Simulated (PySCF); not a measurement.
## Pm(CN)3: one run

Pm(CN)3 (singlet in the valence; each metal's 4f electrons, 4 of them, lie in its core potential, out of spins and levels). PySCF 2.14.0, RHF HF, Pm lcecp-1-SVP with ECP50, C def2-SVP, N def2-SVP; non-relativistic Hamiltonian with scalar-relativistic core potentials where named; density fitting; no spin-orbit coupling. Purpose: level HF.

```python
mol = gto.M(atom='''
Pm     0.00000    -0.00000     0.36894
C      2.33724    -0.00003    -0.18611
N      3.50571    -0.00005    -0.35761
C     -1.16860     2.02413    -0.18611
N     -1.75281     3.03605    -0.35761
C     -1.16865    -2.02410    -0.18611
N     -1.75289    -3.03601    -0.35761''',
    basis={'Pm': 'lcecp-1-SVP', 'C': 'def2-SVP', 'N': 'def2-SVP'},
    ecp={'Pm': 'lcecp-1-SVP'},
    charge=0, spin=0)
mf = scf.RHF(mol)
mf = mf.density_fit()  # fitting sets: Pm AutoAux, C def2-universal-JKFIT, N def2-universal-JKFIT
mf.conv_tol = 1e-08; mf.max_cycle = 55
mf.kernel(dm0)  # dm0: converged density of the relaxed state
mf.nuc_grad_method().kernel()
```

Run from Python with OMP_NUM_THREADS=2; the lines above give its settings. Where DIIS fails, smearing, a level shift and second-order steps follow.
It took 3.6 s on 2 threads of Arm Neoverse V1, with other jobs on the host, from an already converged density.

(1) Where do the frontier levels lie, over both spins?

(2) What are the Mulliken charges and spins?

(3) What forces act on the atoms (eV/Å)?

The geometry was relaxed with PBE (Pm lcecp-1-SVP with ECP50, C def2-SVP, N def2-SVP).

An lcecp potential fixes the number of 4f electrons, so in runs with it no electron can move into or out of that shell.

Answers

(1) HOMO -12.71 eV, LUMO -1.29 eV. The 4f levels lie in the core potential and are missing.

(2) 
| atom | charge (e) | spin (e) |
| --- | --- | --- |
| Pm1 | 1.859 | 0.000 |
| C2 | -0.446 | 0.000 |
| N3 | -0.173 | 0.000 |
| C4 | -0.446 | 0.000 |
| N5 | -0.173 | 0.000 |
| C6 | -0.446 | 0.000 |
| N7 | -0.173 | 0.000 |
The spin of the 4f electrons in the core isn't counted.

(3) 
```
Pm   0.00  0.00  0.32
C    5.45  0.00 -0.80
N   -4.75  0.00  0.70
C   -2.73  4.72 -0.80
N    2.37 -4.11  0.70
C   -2.73 -4.72 -0.80
N    2.37  4.11  0.70
```
